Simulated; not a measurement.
Values are calculated unless marked as measured or tabulated.
C+, configuration [He] 2s2 2p1 (the NIST ground configuration). Level of theory: scalar-relativistic Kohn-Sham, LDA (Slater exchange, Perdew-Wang correlation), spin-polarised, spherical densities, finite nucleus; open shells are filled with parallel spins first; Fermi nuclear charge, rms radius 2.4702 fm (a radial shooting solver on a logarithmic mesh with Libxc functionals).

Normalised radial functions P(r) = r R(r), r in bohr:

```
   r/bohr * 2s down, o 2p up, + 2p down (the largest magnitude, 0.847, reaches the edge; | marks zero, & curves that meet)
  0.01908                             &   *
  0.02349                             &   *
  0.02892                             &    *
  0.03561                             &     *
  0.04384                             &      *
  0.05398                             |&      *
  0.06646                             |&       *
  0.08183                             |&        *
  0.09995                             | &        *
   0.1231                             | +o        *
   0.1515                             |  +o       *
   0.1865                             |    &     *
   0.2297                             |      & *
   0.2828                             |     *  &
   0.3482                             | *        +o
   0.4286                         *   |             +o
   0.5236                   *         |                +o
   0.6446             *               |                   +o
   0.7936       *                     |                      &
   0.9771   *                         |                       +o
    1.203  *                          |                       +o
    1.481    *                        |                      &
    1.824        *                    |                   &
    2.245              *              |              o+
    2.743                   *         |         o+
    3.377                        *    |     o+
    4.157                           * |  o+
    5.119                            *|&
```

2s down: eigenvalue -24.613 eV, 1 radial node at r = 0.377 bohr, <r> = 1.49 bohr, 90 % of the charge inside 2.35 bohr. 2p up: eigenvalue -17.819 eV, 0 radial nodes, <r> = 1.48 bohr, 90 % of the charge inside 2.47 bohr. 2p down (empty): eigenvalue -16.131 eV, 0 radial nodes, <r> = 1.53 bohr, 90 % of the charge inside 2.58 bohr.

Timing: the run behind this needed 0.09 s of wall time on one thread (processor not recorded).
